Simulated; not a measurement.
Reactions of `SB(S)Br`.

Isolated molecules relaxed with PBE0-D4/def2-TZVP; ΔE leaves out vibrations. CBS: MP2 limit from def2 TZ/QZ plus the TZ coupled-cluster correction, frozen cores. This one scheme is used for every species. DFT in def2-TZVPP. def2 core potentials past Kr. For Br, Ge, Sn outer-core shells are correlated without core-valence functions, which leaves a few kJ/mol of doubt a bond. Scalar relativity is left out up to krypton. Each species was taken in one conformer, which may not be the lowest.

```tsv
reaction	CCSD(T)/CBS(def2) (kJ/mol)
`SB(S)Br` + `C[O][Zn][OH]` → `COB(S)Br` + `[OH][Zn][SH]`	-130
`SB(S)Br` + H₂O → `OB(S)S` + HBr	?
`SB(S)Br` + `COB(O)OC` → `COB(S)Br` + `COB(O)S`	5
`SB(S)Br` + `SC1BO1` → `SB(S)S` + `BrC1BO1`	26
`SB(S)Br` + `[SiH3][O][GeH3]` → `[SiH3]OB(S)S` + `[GeH3][Br]`	-83
`SB(S)Br` + `C[CH2][Ge][OH]` → `CCB(S)Br` + `[OH][Ge][SH]`	?
`SB(S)Br` + H₂S → `SB(S)S` + HBr	13
`SB(S)Br` + `C[O][SnH2][NH2]` → `NB(S)S` + `C[O][SnH2][Br]`	-134
```

Task: Fill in the missing values. (An estimate is asked.)

Result: The calculation gave: `SB(S)Br` + H₂O → `OB(S)S` + HBr: -32.7 kJ/mol; `SB(S)Br` + `C[CH2][Ge][OH]` → `CCB(S)Br` + `[OH][Ge][SH]`: -63.6 kJ/mol.

Largest T1 diagnostic: 0.017, for `C[O][Zn][OH]`.

Wall times of runs on species here (2 to 13 atoms): PBE0-D4/def2-TZVPP single point (22 runs), 0.2 to 7.5 s each; PBE0-D4/def2-TZVP vibrational analysis (19 runs), 0.8 s to 3.9 min each. They ran on 2 to 4 threads of various AMD EPYC, Arm Neoverse and Intel Xeon processors (where recorded). Some hosts were shared with other jobs. The program was a development build.
